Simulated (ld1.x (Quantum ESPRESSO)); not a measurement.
## Pseudopotential generation for Tm: ultrasoft, LDA (PZ), scalar-relativistic.

* Element: thulium
* Generator: ld1.x (Quantum ESPRESSO) 7.5
* Type: ultrasoft
* Functional: LDA (PZ)
* Relativity: scalar-relativistic
* Frozen core: [Xe]
* Valence charge: 15
* Reference configuration: 4f13 5d0 6s1.75 6p0.25
* Partial waves: 6s (bound): rcut 3.00, rcutus 4.00 bohr; 6s channel at 2.35 Ry: rcut 3.00, rcutus 4.00 bohr; 6p (bound): rcut 3.10, rcutus 3.50 bohr; 6p channel at 4.7 Ry: rcut 3.10, rcutus 3.50 bohr; 5d (bound, empty): rcut 2.55, rcutus 3.05 bohr; 5d channel at 0.45 Ry: rcut 2.55, rcutus 3.05 bohr; 4f (bound): rcut 0.70, rcutus 0.95 bohr; 4f channel at 0.4 Ry: rcut 0.70, rcutus 0.95 bohr
* Local potential: all-electron potential smoothed inside 2.90 bohr (lloc = -1)
* Core correction: none
* Augmentation charge: PSQ, radius 0.65 bohr

All-electron outer shells of the reference configuration (LDA (PZ), scalar-relativistic, ld1.x):

```tsv
shell	level (eV)	outermost node (bohr)	outermost maximum (bohr)
5s	-53.96	0.59	1.10
5p	-27.47	0.64	1.26
6s	-4.28	1.49	3.25
4f	-3.72	–	0.49
6p	-1.37	1.84	4.67
5d	-1.25	0.72	2.10
```

Task: Does this generation succeed?

Result: No. ld1.x (Quantum ESPRESSO) 7.5 stopped with "find_q: too many iterations": no Bessel wave vectors were found that match the logarithmic derivative at the chosen radius.

The run behind this lasted 0.67 s of wall time on one thread (processor not recorded).
